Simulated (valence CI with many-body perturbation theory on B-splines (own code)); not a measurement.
Values are calculated unless marked as measured or tabulated.
## Sensitivity of CI+MBPT for Lv¹⁰³⁺

Method: valence CI with perturbative core correlation (CI+MBPT): three valence electrons over a frozen Dirac-Fock core [Ne], radial functions for each j: 6 s, 6 p, 5 d, 3 f, 1 g, with the one-electron correlation potential Σ1 (screened to all orders), the two-electron term Σ2, the three-electron term Σ3, Breit, model QED; selected single and double excitations, second order for the rest, scaled by the run's own slope (own B-spline code, finite nucleus).

No measured spectrum was set against this ion. As an estimate, large intervals hold to a few tenths of a per cent, small ones and those within an open d or f shell to about a per cent. The start configuration was taken from a lighter ion of the sequence.

The reference run has the lowest level (3s^2 3p1/2) J=1/2 and an ionisation energy of 21684.2 eV. Its largest variational space holds 2895 state functions.

Levels are named by their leading jj configuration (3d3/2^4 stands for four electrons in 3d with j = 3/2), which in mixed levels can hold well under half, so a name can repeat and another be missing. Letters in brackets count levels of one name in rising energy.

Changed runs:
A. Breit term on → off; QED terms on → off
B. correlating orbitals by l 3 3 3 2 1 → 1 2 4 4 3; highest l in the core sums 6 → 5
C. highest l with Σ1, explicit Σ2 and valence Breit (higher l get mean screening factors) 3 → 0
D. box radius (bohr) 0.81046 → 0.37 (bad on purpose)

Excitation energies of the reference run in eV, and shifts in cm⁻¹:

```tsv
Level	Reference	A	B	C	D
(3s 3p1/2^2) J=1/2	328.7	-52646	-1368	-48071	+15
(3s^2 3p3/2) J=3/2	3721.9	+338563	-162	-3726	+1014
(3s 3p1/2 3p3/2) J=3/2 [a]	3988.4	+297341	-1379	-43647	+979
(3s 3p1/2 3p3/2) J=5/2	4021.7	+329409	-1444	-8630	+935
(3s 3p1/2 3p3/2) J=3/2 [b]	4050.9	+330908	-1288	-21971	+823
(3s 3p1/2 3p3/2) J=1/2	4075.7	+298502	-1471	-35089	+1046
(3s^2 3d3/2) J=3/2	4147.3	+384206	-1140	+1315	+537
(3s 3p1/2 3d3/2) J=3/2 [a]	4354.7	+336945	-2070	-47156	+400
(3p1/2^2 3p3/2) J=3/2	4388.2	+295949	-2516	-31466	+774
(3s 3p1/2 3d3/2) J=5/2	4393.5	+390485	-2099	-11243	+262
(3s 3p1/2 3d3/2) J=1/2	4450.8	+350563	-2164	-46012	+308
(3s 3p1/2 3d3/2) J=3/2 [b]	4474.6	+341772	-2277	-29984	+484
Ionisation energy (eV)	21684.2	+71.2	+0.012	+8.1	-0.012
```

Time and hardware: 5 timed runs behind this needed 4 to 9.1 s of wall time each (median 7.7 s), on one thread of Arm Neoverse V2. The hosts were shared, so the times are rough.
